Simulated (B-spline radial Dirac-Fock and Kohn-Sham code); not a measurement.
# Satellites and hypersatellites of the K lines of Hs⁷⁺

System: Hs⁷⁺ in the configuration 1s2 2s2 2p6 3s2 3p6 3d10 4s2 4p6 4d10 4f14 5s2 5p6 5d10 5f14 6s2 6p6 6d1 (predicted ground configuration).

Model: Dirac-Fock (average of configuration) total-energy differences with a finite nucleus, the Breit interaction including its frequency dependence, and self-energy and vacuum-polarisation corrections. Program: a radial atomic solver. Each two-hole energy is an average over J within one jj subconfiguration, not an observable level; in light atoms, where LS coupling holds, the j-resolved values are not observed lines, and for a K spectator the Kα1 hypersatellite is nearly forbidden. The model has no electron correlation.

Lines without a spectator: Kα2 (K-L2) 139323.6 eV, Kα1 (K-L3) 148041.1 eV, Kβ3 (K-M2) 164226.8 eV, Kβ1 (K-M3) 166331.4 eV. Shifts in eV with one spectator hole (a dash: not computed, or left out as unreliable):

```tsv
spectator hole	Kα2	Kα1	Kβ3	Kβ1
K (1s)	+1921.4	+2287.6	+2564.6	+2654.0
L2 (2p1/2)	+304.5	+484.6	–	+754.8
L3 (2p3/2)	+118.4	+169.5	+365.5	–
M2 (3p1/2)	–	+88.5	+132.9	+162.2
M3 (3p3/2)	+22.20	–	+72.8	+81.2
M4 (3d3/2)	+4.69	+5.08	–	–
M5 (3d5/2)	-1.66	+5.89	–	–
```

Run: 70 s of CPU time on 1 thread of AMD EPYC 7R43 64-Core Processor (shared host), peak memory 0.64 GiB.
